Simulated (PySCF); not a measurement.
HBe, charge +1, singlet, geometry from GFN2-xTB (such geometries of metal compounds can be far from the true shape).

Input for PySCF:
```python
from pyscf import gto, scf, dft, solvent

mol = gto.M(
    atom='''
Be   -0.00000000   -0.00000000   -0.27954691
H     0.00000000    0.00000000    1.11818766
''',
    basis='6-31g*',
    charge=1,
    verbose=4,
)

mf = dft.RKS(mol)
mf.xc = 'm062x'
mf = mf.PCM()
mf.with_solvent.method = 'IEF-PCM'
mf.with_solvent.eps = 46.826
mf.with_solvent.vdw_scale = 1.4
mf.kernel()
```

### Question
What does this run give for the HOMO energy, HOMO-LUMO gap, number of basis functions, Mulliken (on the basis functions themselves) charges in atom order, total energy, nuclear repulsion energy?

### Answer

```
Item                                                                            Value
------------------------------------------------------------------  -----------------
HOMO energy                                                                 -12.16 eV
HOMO-LUMO gap                                                                 8.92 eV
number of basis functions                                                          16
Mulliken (on the basis functions themselves) charges in atom order  Be1 0.97, H2 0.03
total energy                                                              -15.0661 Eh
nuclear repulsion energy                                                    1.5144 Eh
```
